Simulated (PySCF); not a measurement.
Species: Cu(NCMe)(SeMe), C3H6CuNSe (singlet state).
SMILES: `CC#[N]->[Cu][Se]C`

The closed-shell ground state was solved at several levels (PySCF, density fitting, gas phase). Geometry: PBE0-D3(BJ)/def2-SVP; no solvent, vibrations or thermal averaging. Relativistic effects, spin–orbit coupling among them, are left out although an element past zinc is present.

```csv
level,basis functions,total energy (Eh),HOMO (eV),LUMO (eV),gap (eV),dipole (D)
PBE0/pcSseg-1 (pcSseg-2 on Cu),212,-4213.8309,-4.68,-0.79,3.89,10.52
PBE/pcSseg-1 (pcSseg-2 on Cu),212,-4213.7687,-3.77,-1.69,2.08,9.22
"PBE/pcJ-1 (pcSseg-1 on Cu, pcSseg-1 on Se)",254,-4213.5818,-3.71,-1.66,2.05,9.31
B3LYP/def2-SVPD,203,-4214.2514,-4.65,-1.21,3.44,10.39
```

(1) Estimate the row for B3LYP/pcSseg-1 (pcSseg-2 on Cu), a basis of 212 functions; the other rows only guide the guess.

(2) Over all these levels, which gives the widest orbital gap and which the narrowest?

(3) In the pcSseg-1 (pcSseg-2 on Cu) basis, how does the gap go with the fixed share of exact exchange?

(4) How far do the dipole and the HOMO energy spread over the levels?

## Answers

(1) Total energy -4214.6745 Eh, HOMO -4.45 eV, LUMO -1.01 eV, gap 3.44 eV, dipole 10.19 D.

(2) PBE0/pcSseg-1 (pcSseg-2 on Cu) (global hybrid, 25 % exact exchange) has the widest, 3.89 eV, and PBE/pcJ-1 (pcSseg-1 on Cu, pcSseg-1 on Se) (GGA) the narrowest, 2.05 eV. Functional and basis both differ between the two, so the spread mixes both effects.

(3) PBE (0 %) 2.08 eV; B3LYP (20 %) 3.44 eV; PBE0 (25 %) 3.89 eV. Each rise in the share widens the gap here.

(4) The dipole runs from 9.22 to 10.52 D (mean 9.93 D) and the HOMO from -4.68 to -3.71 eV.

Cost: 5 timed runs behind this (inputs of 12 atoms) needed 38 to 64 s of wall time each (median 58 s), on one thread of Intel Xeon Platinum 8375C. Of these: B3LYP/pcSseg-1 Cu:pcSseg-2 NMR shielding, 38 s; TDDFT B3LYP/def2-SVPD, 56 s; PBE0/pcSseg-1 Cu:pcSseg-2 NMR shielding, 58 s; PBE/pcSseg-1 Cu:pcSseg-2 NMR shielding, 64 s. This isn't a like-for-like benchmark. The hosts were shared with other jobs.
